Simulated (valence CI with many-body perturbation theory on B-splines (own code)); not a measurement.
## Hyperfine factors and g values of Pa⁸⁵⁺

Computed by valence CI with perturbative core correlation (CI+MBPT): four valence electrons over a frozen Dirac-Fock core [He], radial functions for each j: 11 s, 11 p, 10 d, 8 f, 5 g, 2 h, with the one-electron correlation potential Σ1, the two-electron term Σ2, the three-electron term Σ3, Breit, model QED; selected CI, second order for the rest, scaled by the run's own slope (own B-spline code, finite nucleus).

The last digits are not significant, and no measured levels were compared; by estimate large intervals hold to a few tenths of a per cent, small ones and those within an open d or f shell to about a per cent. Among the levels kept, up to 960 cm⁻¹ of a level comes from second order outside the variational space, and about a tenth of that is noise between levels of different J, which matters for small intervals.

A/g_I is the dipole constant over the nuclear g factor μ/I (μ in nuclear magnetons, uniformly magnetised nucleus), B/Q the quadrupole constant per barn. Both hold the static response of the core; the bare values leave it out. Large factors of s and p1/2 electrons are usually good to 5 to 10 %; those of open d and f shells near neutrality can be off by tens of per cent, and small factors of p3/2, d and f electrons come from cancelling terms and can be off by a factor of two or in sign, in half-filled shells by more. B is blank for J = 1/2, where it vanishes, and for nearly pure S terms. Energies count from the lowest level. Levels with J = 0 are left out.

Levels are named by their leading jj configuration (3d3/2^4 stands for four electrons in 3d with j = 3/2), which in mixed levels can hold well under half, so a name can repeat and another be missing. Letters in brackets count levels of one name in rising energy.

| Level | E (× 10³ cm⁻¹) | g | A/g_I (MHz) | A/g_I bare | B/Q (MHz/b) | B/Q bare |
| --- | --- | --- | --- | --- | --- | --- |
| (2s^2 2p1/2 2p3/2) J=1 | 30483 | 1.451 | -3610000 | -3550000 | 1720000 | 1720000 |
| (2s^2 2p1/2 2p3/2) J=2 | 30618 | 1.107 | 6940000 | 6950000 | 3340000 | 3340000 |
| (2s 2p1/2^2 2p3/2) J=2 | 33977 | 1.453 | 1.76e+07 | 1.75e+07 | 3370000 | 3370000 |
| (2s 2p1/2^2 2p3/2) J=1 | 34926 | 1.106 | -1.44e+07 | -1.41e+07 | 1840000 | 1840000 |
| (2s^2 2p3/2^2) J=2 | 61480 | 1.274 | 1680000 | 1710000 | 99500 | 99600 |
| (2s 2p1/2 2p3/2^2) J=2 [a] | 64189 | 1.529 | 1.20e+07 | 1.19e+07 | 300000 | 301000 |
| (2s 2p1/2 2p3/2^2) J=3 | 64563 | 1.270 | 1.59e+07 | 1.58e+07 | -10000 | -10100 |
| (2s 2p1/2 2p3/2^2) J=1 [a] | 65575 | 1.288 | -1.86e+07 | -1.83e+07 | -686000 | -687000 |
| (2s 2p1/2 2p3/2^2) J=2 [b] | 65616 | 1.022 | -1620000 | -1510000 | -212000 | -213000 |
| (2s 2p1/2 2p3/2^2) J=1 [b] | 65672 | 1.256 | 4.32e+07 | 4.28e+07 | 438000 | 438000 |
| (2p1/2^2 2p3/2^2) J=2 | 69309 | 1.281 | 1580000 | 1650000 | 96500 | 96600 |
| (2s 2p3/2^3) J=2 | 95839 | 1.425 | 1.78e+07 | 1.77e+07 | -3490000 | -3490000 |
| (2s 2p3/2^3) J=1 | 96780 | 1.126 | -1.45e+07 | -1.43e+07 | -1590000 | -1600000 |
| (2p1/2 2p3/2^3) J=1 | 100040 | 1.451 | -3730000 | -3620000 | -1720000 | -1720000 |
| (2p1/2 2p3/2^3) J=2 | 100170 | 1.101 | 6920000 | 6950000 | -3530000 | -3540000 |
| (2s^2 2p1/2 3s) J=1 | 139040 | 1.277 | 2.10e+07 | 2.09e+07 | -19200 | -19200 |
| (2s^2 2p1/2 3p1/2) J=1 | 140010 | 0.609 | 1.50e+07 | 1.49e+07 | -4420 | -4430 |
| (2s 2p1/2^2 3s) J=1 | 142280 | 1.963 | 4.25e+07 | 4.21e+07 | 4930 | 4930 |
| (2s 2p1/2^2 3p1/2) J=1 | 143370 | 1.296 | 3.64e+07 | 3.61e+07 | -7690 | -7690 |
| (2s^2 2p1/2 3p3/2) J=2 | 149270 | 1.129 | 6100000 | 6100000 | 1080000 | 1080000 |
| (2s^2 2p1/2 3p3/2) J=1 | 149280 | 1.491 | -5050000 | -5020000 | 544000 | 544000 |
| (2s^2 2p1/2 3d3/2) J=2 | 149940 | 0.727 | 5960000 | 5940000 | 213000 | 214000 |
| (2s^2 2p1/2 3d3/2) J=1 | 150170 | 0.822 | -5350000 | -5330000 | 100000 | 101000 |
| (2s^2 2p1/2 3d5/2) J=2 | 152220 | 1.299 | -1190000 | -1200000 | 297000 | 299000 |
| (2s^2 2p1/2 3d5/2) J=3 | 152280 | 1.079 | 3910000 | 3900000 | 205000 | 206000 |
| (2s 2p1/2^2 3p3/2) J=2 | 152590 | 1.449 | 1.44e+07 | 1.42e+07 | 955000 | 956000 |
| (2s 2p1/2^2 3p3/2) J=1 | 152620 | 1.146 | -1.59e+07 | -1.57e+07 | 548000 | 549000 |
| (2s 2p1/2^2 3d3/2) J=1 | 153230 | 0.478 | -1.62e+07 | -1.60e+07 | 98900 | 99400 |
| (2s 2p1/2^2 3d3/2) J=2 | 153270 | 1.077 | 1.67e+07 | 1.65e+07 | 193000 | 194000 |
| (2s 2p1/2^2 3d5/2) J=3 | 155480 | 1.308 | 1.11e+07 | 1.10e+07 | 198000 | 199000 |
| (2s 2p1/2^2 3d5/2) J=2 | 155650 | 1.041 | -1.08e+07 | -1.07e+07 | 161000 | 162000 |

(1) Take the isotope of mass number 231, with I = 3/2, μ = 1.99 μN and Q = -1.72 b. What is the hyperfine structure of (2s^2 2p1/2 2p3/2) J=2?

## Answers

(1) From the table A = 9210000 MHz, B = -5740000 MHz. Shifts from the centre of gravity in MHz: F = 1/2: -4.65e+07, F = 3/2: -2.76e+07, F = 5/2: -1020000, F = 7/2: 2.62e+07.

Timing: the calculation behind this took 95 s on one thread of Arm Neoverse V1. The host was shared with other jobs.
